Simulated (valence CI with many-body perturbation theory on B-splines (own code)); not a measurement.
# E1 transitions of Fl CI

Level of theory: relativistic CI+MBPT: four valence electrons over a frozen Dirac-Fock core [Ne], radial functions for each j: 11 s, 11 p, 9 d, 7 f, 5 g, 2 h, 1 i, with the one-electron correlation potential Σ1, the two-electron term Σ2, the three-electron term Σ3, Breit, model QED; selected CI, second order for the rest (own B-spline code, finite nucleus).

No measured spectrum was set against this ion. As an estimate, large intervals hold to a few tenths of a per cent, small ones and those within an open d or f shell to about a per cent. The start configuration was taken from a lighter ion of the sequence.

Lines 101 to 150 of 262 in falling wavelength, among levels below 607.14 Ry, chosen from the strongest by gf and those to the six lowest levels. Wavelengths and rates use the calculated energies. Electric multipoles are in the length gauge, E1 and E2 with the static RPA response of the core. Weak lines are less certain than strong ones. Lines between different terms over intervals too small for the method are left out, as are lines whose strength nearly cancels. The highest levels of a list are the least certain.

Levels are named by their leading jj configuration (3d3/2^4 stands for four electrons in 3d with j = 3/2), which in mixed levels can hold well under half, so a name can repeat and another be missing. Letters in brackets count levels of one name in rising energy.

| λ vac (nm) | Upper | Lower | A (s⁻¹) | log gf | Branch % |
| --- | --- | --- | --- | --- | --- |
| 0.3433 | (3s 3p1/2 3p3/2 3d3/2) J=2 [a] | (3s 3p1/2^2 3p3/2) J=1 | 3.88e+12 | -1.46 | 44.6 |
| 0.3431 | (3s 3p1/2 3p3/2 3d3/2) J=1 [a] | (3s^2 3p1/2 3d3/2) J=2 | 2.39e+12 | -1.90 | 43.2 |
| 0.3424 | (3s 3p1/2 3p3/2^2) J=2 [a] | (3s^2 3p1/2 3p3/2) J=1 | 3.90e+13 | -0.46 | 98.4 |
| 0.3424 | (3s 3p1/2 3p3/2 3d3/2) J=0 | (3s 3p1/2^2 3p3/2) J=1 | 1.74e+12 | -2.51 | 89.2 |
| 0.3422 | (3s 3p1/2 3p3/2 3d3/2) J=2 [c] | (3s^2 3p1/2 3d3/2) J=1 | 2.15e+13 | -0.73 | 6.7 |
| 0.3422 | (3s 3p1/2 3p3/2 3d3/2) J=3 [a] | (3s^2 3p1/2 3d3/2) J=2 | 3.06e+12 | -1.42 | 46.7 |
| 0.3421 | (3s 3p1/2 3p3/2 3d3/2) J=1 [a] | (3s 3p1/2^2 3p3/2) J=1 | 1.05e+10 | -4.26 | 0.2 |
| 0.3409 | (3s 3p1/2 3d3/2^2) J=2 [a] | (3s 3p1/2^2 3d3/2) J=2 | 7.62e+12 | -1.18 | 82.9 |
| 0.3408 | (3s 3p1/2 3p3/2 3d5/2) J=3 [b] | (3s^2 3p1/2 3d5/2) J=3 | 2.07e+13 | -0.60 | 82.9 |
| 0.3404 | (3s 3p1/2 3p3/2^2) J=3 | (3s^2 3p1/2 3p3/2) J=2 | 2.81e+13 | -0.47 | 99.0 |
| 0.3399 | (3s 3p1/2 3p3/2 3d5/2) J=4 [b] | (3s^2 3p1/2 3d5/2) J=3 | 1.25e+13 | -0.71 | 81.3 |
| 0.3397 | (3s 3p1/2 3p3/2 3d3/2) J=2 [a] | (3s 3p1/2^2 3p3/2) J=2 | 4.98e+11 | -2.37 | 5.7 |
| 0.3393 | (3s 3p1/2 3p3/2 3d5/2) J=2 [b] | (3s^2 3p1/2 3d5/2) J=3 | 2.52e+13 | -0.66 | 76.0 |
| 0.3392 | (3p1/2^2 3p3/2^2) J=2 | (3s^2 3p1/2 3d3/2) J=2 | 3.38e+12 | -1.54 | 5.3 |
| 0.3387 | (3s 3p1/2 3p3/2 3d3/2) J=2 [d] | (3s^2 3p1/2 3d3/2) J=1 | 9.18e+13 | -0.10 | 21.9 |
| 0.3386 | (3s 3p1/2 3p3/2 3d3/2) J=1 [a] | (3s 3p1/2^2 3p3/2) J=2 | 2.92e+12 | -1.82 | 52.6 |
| 0.3384 | (3s 3p1/2 3p3/2 3d5/2) J=3 [c] | (3s^2 3p1/2 3d5/2) J=3 | 6.96e+12 | -1.08 | 5.9 |
| 0.3383 | (3p1/2^2 3p3/2^2) J=2 | (3s 3p1/2^2 3p3/2) J=1 | 5.00e+13 | -0.37 | 77.8 |
| 0.3382 | (3s 3p1/2 3p3/2 3d5/2) J=4 [c] | (3s^2 3p1/2 3d5/2) J=3 | 6.55e+13 | 0.00 | 94.9 |
| 0.3380 | (3s 3p1/2 3p3/2^2) J=0 | (3s^2 3p1/2 3p3/2) J=1 | 4.31e+13 | -1.13 | 99.5 |
| 0.3380 | (3s 3p1/2 3p3/2 3d3/2) J=1 [d] | (3s^2 3p1/2 3d3/2) J=1 | 3.64e+13 | -0.73 | 8.3 |
| 0.3379 | (3s 3p1/2 3p3/2 3d5/2) J=3 [c] | (3s^2 3p1/2 3d5/2) J=2 | 1.07e+14 | 0.11 | 91.4 |
| 0.3377 | (3s 3p1/2 3p3/2 3d3/2) J=3 [a] | (3s 3p1/2^2 3p3/2) J=2 | 3.26e+12 | -1.41 | 49.7 |
| 0.3373 | (3s^2 3d3/2^2) J=0 [a] | (3s^2 3p1/2 3d3/2) J=1 | 7.10e+13 | -0.92 | 20.2 |
| 0.3372 | (3s 3p1/2 3p3/2 3d3/2) J=2 [b] | (3s^2 3p1/2 3d3/2) J=2 | 6.20e+13 | -0.28 | 68.4 |
| 0.3372 | (3s 3p1/2 3p3/2 3d5/2) J=1 [b] | (3s^2 3p1/2 3d5/2) J=2 | 5.10e+13 | -0.58 | 91.9 |
| 0.3372 | (3s 3p1/2 3d3/2^2) J=3 | (3s 3p1/2^2 3d3/2) J=2 | 8.51e+12 | -0.99 | 91.3 |
| 0.3371 | (3s 3p1/2 3p3/2^2) J=2 [b] | (3s^2 3p1/2 3p3/2) J=2 | 8.04e+13 | -0.16 | 89.7 |
| 0.3370 | (3s 3p1/2^2 3p3/2) J=1 | (3s^2 3p1/2^2) J=0 | 3.71e+13 | -0.72 | 99.6 |
| 0.3366 | (3s 3p1/2 3p3/2^2) J=1 [a] | (3s^2 3p1/2 3p3/2) J=2 | 3.69e+10 | -3.73 | 0.1 |
| 0.3364 | (3p1/2^2 3p3/2 3d3/2) J=1 | (3s 3p1/2^2 3d3/2) J=2 | 2.26e+13 | -0.94 | 44.6 |
| 0.3363 | (3s 3p1/2 3p3/2 3d3/2) J=2 [b] | (3s 3p1/2^2 3p3/2) J=1 | 1.11e+13 | -1.03 | 12.2 |
| 0.3363 | (3p1/2^2 3p3/2 3d3/2) J=0 | (3s 3p1/2^2 3d3/2) J=1 | 2.10e+13 | -1.45 | 98.0 |
| 0.3360 | (3s 3p1/2 3p3/2^2) J=2 [b] | (3s^2 3p1/2 3p3/2) J=1 | 8.84e+12 | -1.13 | 9.9 |
| 0.3358 | (3s 3p1/2 3p3/2 3d5/2) J=2 [c] | (3s^2 3p1/2 3d5/2) J=3 | 5.37e+12 | -1.34 | 14.9 |
| 0.3357 | (3p1/2^2 3p3/2^2) J=0 | (3s 3p1/2^2 3p3/2) J=1 | 7.21e+13 | -0.91 | 98.6 |
| 0.3356 | (3p1/2^2 3p3/2 3d3/2) J=2 | (3s 3p1/2^2 3d3/2) J=1 | 8.48e+13 | -0.14 | 98.8 |
| 0.3356 | (3s 3p1/2 3p3/2 3d3/2) J=3 [b] | (3s^2 3p1/2 3d3/2) J=2 | 1.13e+14 | 0.13 | 53.4 |
| 0.3356 | (3s 3p1/2 3p3/2 3d5/2) J=3 [d] | (3s^2 3p1/2 3d5/2) J=3 | 6.84e+13 | -0.09 | 47.4 |
| 0.3354 | (3s 3p1/2 3p3/2^2) J=1 [a] | (3s^2 3p1/2 3p3/2) J=1 | 6.33e+13 | -0.49 | 99.4 |
| 0.3353 | (3s 3p1/2 3p3/2 3d5/2) J=2 [c] | (3s^2 3p1/2 3d5/2) J=2 | 2.47e+13 | -0.68 | 68.8 |
| 0.3351 | (3s 3p1/2 3p3/2 3d5/2) J=3 [d] | (3s^2 3p1/2 3d5/2) J=2 | 7.07e+13 | -0.08 | 49.0 |
| 0.3350 | (3p1/2^2 3p3/2 3d3/2) J=1 | (3s 3p1/2^2 3d3/2) J=1 | 2.75e+13 | -0.86 | 54.2 |
| 0.3350 | (3s 3p1/2 3p3/2 3d5/2) J=1 [c] | (3s^2 3p1/2 3d5/2) J=2 | 1.60e+13 | -1.09 | 77.7 |
| 0.3349 | (3p1/2^2 3p3/2^2) J=2 | (3s 3p1/2^2 3p3/2) J=2 | 9.98e+12 | -1.08 | 15.5 |
| 0.3346 | (3s 3p1/2 3p3/2 3d3/2) J=1 [b] | (3s^2 3p1/2 3d3/2) J=2 | 1.37e+14 | -0.16 | 58.8 |
| 0.3344 | (3s 3p1/2 3p3/2 3d3/2) J=3 [c] | (3s^2 3p1/2 3d3/2) J=2 | 1.16e+14 | 0.13 | 56.0 |
| 0.3343 | (3p1/2^2 3p3/2 3d3/2) J=3 | (3s 3p1/2^2 3d3/2) J=2 | 2.09e+14 | 0.39 | 99.7 |
| 0.3342 | (3s 3p1/2 3p3/2^2) J=1 [b] | (3s^2 3p1/2 3p3/2) J=2 | 2.15e+14 | 0.03 | 80.6 |
| 0.3341 | (3s 3p1/2 3p3/2 3d3/2) J=1 [c] | (3s^2 3p1/2 3d3/2) J=2 | 1.06e+14 | -0.28 | 50.3 |

(1) How does gf follow from A for the line at 0.3342 nm?

Results:

(1) gf = 1.4992 × (2J+1)_upper × A / σ², with σ = 29919225 cm⁻¹ and 2J+1 = 3: gf = 1.08.

The run behind this took 3.3 min on one thread of Arm Neoverse V2. The host was shared, so the time is rough.
